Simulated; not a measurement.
Cost and result up the ladder for Os(C5H4Me)(CO)2Ph (C₁₄H₁₂O₂Os) (29 atoms). The state is a singlet with charge 0. Geometry: PBE-D4/def2-SVP.

Cartesian coordinates in Å:
```
C 0.2620 -2.3099 1.4064
C 1.2619 -3.4278 1.4421
C -0.0529 -1.4061 2.4740
C -1.1468 -0.5544 2.0527
C -1.5065 -0.9405 0.7243
C -0.6410 -2.0047 0.3090
C 2.2125 -0.4750 -0.3424
C 1.5420 1.2824 1.5469
C -0.0270 1.2014 -0.7989
C -0.0089 0.8609 -2.1708
C -0.6219 1.6779 -3.1360
C -1.2682 2.8636 -2.7559
C -1.2913 3.2224 -1.3996
C -0.6764 2.4039 -0.4370
O 3.1526 -0.7635 -0.9740
O 2.0522 2.1497 2.1405
Os 0.6779 -0.1347 0.6739
H 1.7309 -3.5859 0.4513
H 0.7672 -4.3785 1.7338
H 2.0656 -3.2259 2.1753
H 0.4389 -1.3848 3.4544
H -1.6304 0.2260 2.6516
H -2.2778 -0.4649 0.1065
H -0.6812 -2.5303 -0.6526
H 0.4942 -0.0608 -2.5031
H -0.5869 1.3833 -4.1971
H -1.7453 3.5062 -3.5117
H -1.7882 4.1531 -1.0826
H -0.7075 2.7169 0.6190
```

The program on 2 threads of AMD EPYC 7R13 on a shared host and a share (18 GiB) of an NVIDIA H100 80GB HBM3. Times are rough, and most runs start from the orbitals of an earlier one. No level here is sound enough to serve as a yardstick. Binding counts from free atoms at the same level (C triplet, O triplet, Os quintet, H doublet; other spins of the atoms weren't run), without zero-point energy or a counterpoise term.

In the def2 sets Os takes a core potential; there is no spin–orbit coupling. Single mean-field runs in def2-TZVP are fitted with def2-universal-jkfit. No other spin state of charge 0 was run.

Run but left out: MP2/def2-TZVP, CCSD(T)/def2-SVP (restricted singlet, unstable towards broken spin symmetry).

```
                         level  functions  wall time
PBE-D4/def2-TZVP (with forces)        608       14 s
              PBE0-D4/def2-SVP        316       14 s
               PBE-D4/def2-SVP        316       15 s
             PBE0-D4/def2-TZVP        608       15 s
           r2SCAN-D4/def2-TZVP        608       15 s
             ωB97X-V/def2-TZVP        608       16 s
```

(1) Estimate what each level gives for the binding energy per atom (eV).

Results:

(1) 
| level | binding energy per atom (eV) | remarks |
| --- | --- | --- |
| PBE-D4/def2-TZVP (with forces) | 5.37 | restricted SCF unstable in HF |
| PBE0-D4/def2-SVP | 5.28 | restricted SCF unstable in HF |
| PBE-D4/def2-SVP | 5.43 | restricted SCF unstable in HF |
| PBE0-D4/def2-TZVP | 5.22 | restricted SCF unstable in HF |
| r2SCAN-D4/def2-TZVP | 5.19 | restricted SCF unstable in HF |
| ωB97X-V/def2-TZVP | 5.14 | restricted SCF unstable in HF |
